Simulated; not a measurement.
Reactions of GaGeH$_{5}$O (`[GaH2][O][GeH3]`).

Isolated molecules relaxed with PBE0-D4/def2-TZVP; ΔE leaves out vibrations. CBS: MP2 limit from def2 TZ/QZ plus the TZ coupled-cluster correction, frozen cores. This one scheme is used for every species, atoms too. For atomizations the MP2-based limit and the directly extrapolated one differ by several kJ/mol either way, and by 10 to 25 for some Ge, Se and Sn compounds, so smaller differences from it don't rank the levels. Open shells (•) are unrestricted, without spin–orbit coupling. Spin–orbit coupling would lower the free atoms: a little for O; clearly for Ga, Ge. Elements past krypton have def2 core potentials. For Ga, Ge, Sb, Te outer-core shells are correlated without core-valence functions, so the limit isn't a true one: a few kJ/mol of doubt a bond, and 10 to 20 or more in all where bonds break to atoms. Scalar relativity is left out up to krypton. One conformer a species, not always the lowest.

```json
{"reaction": "`[GaH2][O][GeH3]` + `BS` → `B[S][GeH3]` + `[OH][GaH2]`", "HF/CBS(def2) (eV)": "0.04"}
{"reaction": "`[GaH2][O][GeH3]` + `[OH][SbH2]` → `[GaH2][O][SbH2]` + `[OH][GeH3]`", "HF/CBS(def2) (eV)": "0.01"}
{"reaction": "`[GaH2][O][GeH3]` + `[GeH3][TeH]` → `[GaH2][Te][GeH3]` + `[OH][GeH3]`", "HF/CBS(def2) (eV)": "-0.39"}
{"reaction": "`[GaH2][O][GeH3]` + `FCCl` → `[F][GaH][O][GeH3]` + `CCl`", "HF/CBS(def2) (eV)": "-1.93"}
{"reaction": "`[GaH2][O][GeH3]` + `[CH3][Al]([OH])[F]` → `[CH3][Al]([F])[O][GeH3]` + `[OH][GaH2]`", "HF/CBS(def2) (eV)": "-0.10"}
{"reaction": "`[GaH2][O][GeH3]` + `OC#CO` → `OC#C[O][GaH2]` + `[OH][GeH3]`", "HF/CBS(def2) (eV)": "-0.08"}
{"reaction": "`[GaH2][O][GeH3]` → Ga• + Ge• + 5 H• + O•", "HF/CBS(def2) (eV)": "16.24"}
{"reaction": "`[GaH2][O][GeH3]` + `[OH][AlH2]` → `[AlH2][O][GaH2]` + `[OH][GeH3]`", "HF/CBS(def2) (eV)": "-0.10"}
{"reaction": "`[GaH2][O][GeH3]` + `O[SiH](O)O` → `O[SiH](O)[O][GeH3]` + `[OH][GaH2]`", "HF/CBS(def2) (eV)": "-0.09"}
{"reaction": "`[GaH2][O][GeH3]` → `[OH][GaH][GeH3]`", "HF/CBS(def2) (eV)": "0.14"}
```

**Question.** Give the CCSD(T)/CBS values in the same order. (Best estimate.)

**Answer.** Computed: -0.12, 0.00, -0.52, -1.91, -0.06, -0.05, 22.88, -0.01, -0.08, -0.14 eV.

Largest T1 diagnostic: 0.016, for `[GaH2][O][SbH2]`.

Wall-clock times of runs on species here (5 to 11 atoms): PBE0-D4/def2-TZVP relaxation (20 runs), 2.2 s to 2.4 min each on 2 to 4 threads, plus one NVIDIA H100 GPU for one of the runs; PBE0-D4/def2-TZVP vibrational analysis (19 runs), 8 s to 2.1 min each on 2 to 4 threads. They ran on various AMD EPYC, Arm Neoverse and Intel Xeon processors (where recorded). Some hosts and some GPUs were shared with other jobs. The program was a development build.
